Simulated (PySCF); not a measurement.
PySCF was given this input:
```python
from pyscf import gto, scf, dft

mol = gto.Mole()
mol.atom = '''
    Si    0.86135093   -0.21951955    0.44274278
    H     2.20871354   -0.51186238   -0.05259738
    Cl   -0.83927215    0.21089035   -0.36151774
'''
mol.basis = 'cc-pvdz'
mol.charge = 1
mol.spin = 1
mol.verbose = 4
mol.build()

mf = dft.UKS(mol)
mf.xc = 'm062x'
mf.kernel()
mf.analyze()
```

Problem. What does this run give for the <S^2>, number of basis functions?

Solution. 
```yaml
"<S^2>": 0.754
number_of_basis_functions: 41
```

These values belong to the state on which the SCF converged, which isn't shown to be the lowest.
